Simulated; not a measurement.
All-electron atom: Fm in [Rn] 5f12 7s2.

Calculated with a radial shooting solver on a logarithmic mesh with Libxc functionals: scalar-relativistic Kohn-Sham, r2SCAN, spin-polarised, spherical densities, finite nucleus; open shells are filled with parallel spins first (spin-orbit coupling, left out, can overturn this in heavy ions); meta-GGA in the generalised Kohn-Sham scheme; Fermi nuclear charge, rms radius 5.89 fm (estimated from 0.836 A^(1/3) + 0.57 fm).

Energy parts (Ry):
part                        energy
total                  -69393.8247
kinetic                 84792.7939
electron-nucleus      -178618.1111
Hartree                 25532.6106
exchange-correlation    -1101.1182

Orbitals (lengths in bohr, moments of r in powers of bohr; r(90%) holds 90 % of the orbital's charge):
orbital	occ.	eigenvalue (Ry)	r(90%)
1s up	1	-10489.06	0.0225
1s down	1	-10489.06	0.0225
2s up	1	-2029.739	0.0790
2s down	1	-2029.739	0.0790
2p up	3	-1631.334	0.0789
2p down	3	-1631.334	0.0789
3s up	1	-526.9565	0.191
3s down	1	-526.9261	0.191
3p up	3	-418.1390	0.204
3p down	3	-418.1064	0.204
3d up	5	-335.3840	0.193
3d down	5	-335.3590	0.193
4s up	1	-141.1197	0.399
4s down	1	-141.1061	0.399
4p up	3	-105.6037	0.439
4p down	3	-105.5958	0.439
4d up	5	-73.91105	0.464
4d down	5	-73.90057	0.464
4f up	7	-41.91576	0.467
4f down	7	-41.89134	0.467
5s up	1	-32.46137	0.801
5s down	1	-32.38186	0.800
5p up	3	-21.16110	0.915
5p down	3	-21.05147	0.914
5d up	5	-10.30189	1.08
5d down	5	-10.17344	1.08
5f up	7	-0.43136	1.79
5f down	5	-0.31707	1.84
6s up	1	-4.54669	1.79
6s down	1	-4.45170	1.80
6p up	3	-1.92802	2.33
6p down	3	-1.86985	2.35
7s up	1	-0.30646	5.76
7s down	1	-0.30046	5.84

The highest occupied level is 7s down at -4.088 eV. The spin density at the nucleus is 2.66 e/bohr^3 (1s 0.05, 2s -0.94, 3s -17.05, 4s 21.93, 5s -59.64, 6s 50.69, 7s 7.62). For comparison, the ionisation energy in NIST's Atomic Spectra Database is 6.5 eV (semi-empirical). In exact Kohn-Sham theory the highest level is minus the ionisation energy, but local and semilocal functionals leave it too shallow, through self-interaction and a potential that decays too fast; potentials with the right tail come closer. Spin moment in Bohr magnetons: 2. The electron density at the nucleus is 1.368e+07 e/bohr^3 (large components only). Summed over all electrons, <r^2> = 88.39 bohr^2, which gives a Langevin (diamagnetic) susceptibility term of -70 x 10^-6 cm^3/mol.

Cost: the calculation behind this took 0.46 s of wall time on one thread (processor not recorded).
